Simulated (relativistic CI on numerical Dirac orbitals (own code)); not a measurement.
# No³⁺: what numerical and physical settings do to a radial Dirac CI calculation

Reference input:

```
atom No  Z=102  charge=3  electrons=99
nucleus A=259  rms_radius_fm=5.8989
hamiltonian dirac-coulomb  breit=on  qed=on  c_scale=1
orbitals kli  potential=per-configuration
slater_scale 1
correlation none
mixing on
grid step=0.0125 r_max=64.9
scf mixing=0.4 start=green max_iterations=150 tolerance=2e-08 node_fill=0.05
configurations
  [Rn] 5f13
end
```

Computed lowest total energy -36644.33993 Ha, first excitation 18367.0 cm⁻¹, 14 SCF steps. Runs with settings changed; * marks those that are bad on purpose (the QED terms keep the true α when c is scaled):

| Changed | Outcome | Lowest level | ΔE (Ha) | First excitation (cm⁻¹) | SCF steps | Message |
| --- | --- | --- | --- | --- | --- | --- |
| Slater scale 1.2, grid step 0.006, end of the grid at 32.45 bohr | converged | 5f13 2F°_7/2 | -0.000689 | 18564.1 | 13 |  |
| Slater scale 1.2, end of the grid at 45.43 bohr | converged | 5f13 2F°_7/2 | -0.000385 | 18564.1 | 14 |  |
| node fill of the KLI weights 0.2, QED terms off, speed of light × 1.25 | converged | 5f13 2F°_7/2 | 1680 | 13037.4 | 13 |  |
| Breit term off | converged | 5f13 2F°_7/2 | -55.2 | 19019.5 | 14 |  |
| node fill of the KLI weights 5 * | converged | 5f13 2F°_7/2 | 1.2 | 24029.5 | 14 |  |
| Slater scale 2 * | converged | 5f13 2F°_7/2 | -0.00192 | 19352.6 | 14 |  |

With so few configurations and no correlation, terms lie too far apart (by 10 to 50 % near neutrality), their order can be wrong, and levels of other configurations are missing.
